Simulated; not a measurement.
All-electron atom: Gd in [Xe] 4f7 5d1 6s1.5 5f0.5 (fractional occupations, a model configuration). Calculated with a radial shooting solver on a logarithmic mesh with Libxc functionals: scalar-relativistic Kohn-Sham, LDA (Slater exchange, Perdew-Wang correlation), spin-polarised, spherical densities, finite nucleus; open shells are filled with parallel spins first (spin-orbit coupling, left out, can overturn this in heavy ions); Fermi nuclear charge, rms radius 5.1569 fm.

X-ray form factor f0, the Fourier transform of the density (f0(0) = 64):

sin(theta)/lambda (1/angstrom)  f0 (electrons)
0.05                                    62.320
0.1                                     59.461
0.15                                    56.043
0.2                                     52.564
0.25                                    49.160
0.3                                     45.917
0.4                                     40.166
0.5                                     35.441
0.6                                     31.516
0.8                                     25.337
1                                       20.976
1.25                                    17.490
1.5                                     15.202
2                                       11.578

The calculation behind this needed 0.32 s of wall time on one thread (processor not recorded).
